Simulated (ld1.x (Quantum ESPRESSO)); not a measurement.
**Which change was made? (Ir, ultrasoft)**

- Element: iridium
- Generator: ld1.x (Quantum ESPRESSO) 7.5
- Type: ultrasoft
- Functional: PBE
- Relativity: fully relativistic
- Frozen core: [Kr] 4d10 4f14
- Valence charge: 17
- Reference configuration: 5s2 5p6 5d8 6s1 6p0
- Partial waves: 5s (bound): rcut 1.55, rcutus 1.85 bohr; 6s (bound): rcut 1.55, rcutus 1.85 bohr; 5p (bound): rcut 1.50, rcutus 1.60 bohr; 6p (bound, empty): rcut 1.50, rcutus 1.60 bohr; 5d (bound): rcut 1.45, rcutus 1.85 bohr; 5d channel at 0.05 Ry: rcut 1.45, rcutus 1.85 bohr
- Local potential: all-electron potential smoothed inside 1.45 bohr (lloc = -2)
- Core correction: Bessel-smoothed model core inside 0.85 bohr
- Augmentation charge: built from norm-conserving waves at rcut, not smoothed further

Open shells are filled in proportion to 2j + 1 (rel_dist='average').

Cutoffs, loose and tight: the cutoffs (Ry, on a coarse ladder) from which the occupation-weighted sum of valence levels, in a spherical-Bessel basis at the reference potential, stays within 10 and 1 mRy of its value at 400 Ry. They do not see the model core or the augmentation charge, which bear on the density cutoff. Test errors are all-electron minus pseudo excitation energies from the reference, over the configurations 5s2 5p6 5d7 6s2 6p0; 5s2 5p6 5d7 6s1 6p0; 5s2 5p6 5d7 6s0 6p0; 5s2 5p6 5d7 6s1.5 6p0; 5s1 5p6 5d7 6s2 6p0; 5s2 5p6 5d7 6s0 6p1; 5s2 5p6 5d8 6s0 6p0; variants that change the core or the reference have their own tests.

The base gives: outcome: generated, misses its reference levels by 1.86 eV; bound ghosts: not determined; largest test error (meV): -7025.

On the changes marked as counting shells twice: ld1.x takes every shell without a wave as core, so the model core holds the marked electrons as well and exchange and correlation see them twice. This cancels in the reference configuration, but the file is broken for other ones, and its errors say nothing about a proper core correction.

Question: After one change the result is: outcome: generated, misses its reference levels by 2.93 eV; bound ghosts: not determined; largest test error (meV): +5828. Which change was it?
A. type TM; waves now 5s (bound): rc 1.85 bohr; 5p (bound): rc 1.60 bohr; 5d (bound): rc 1.85 bohr; local potential all-electron potential smoothed inside 1.55 bohr (lloc = -1) (6s counted twice)
B. reference 5s2 5p6 5d7 6s2 6p0
C. local potential all-electron potential smoothed inside 1.90 bohr (lloc = -2)
D. scalar-relativistic

Answer: B. The others give: local potential all-electron potential smoothed inside 1.90 bohr (lloc = -2) → outcome: failed: run_pseudo: Errors in PS-KS equation | scalar-relativistic → outcome: generated, misses its reference levels by 1.85 eV; bound ghosts: not determined; largest test error (meV): -7005 | type TM; waves now 5s (bound): rc 1.85 bohr; 5p (bound): rc 1.60 bohr; 5d (bound): rc 1.85 bohr; local potential all-electron potential smoothed inside 1.55 bohr (lloc = -1) (6s counted twice) → outcome: generated, misses its reference levels by 1.10 eV; bound ghosts: not determined; largest test error (meV): -2079.

Timing: 5 timed runs behind this (1 unconverged or failed) lasted 1 to 4.2 s of wall time each (median 2.3 s), on one thread (processor not recorded).
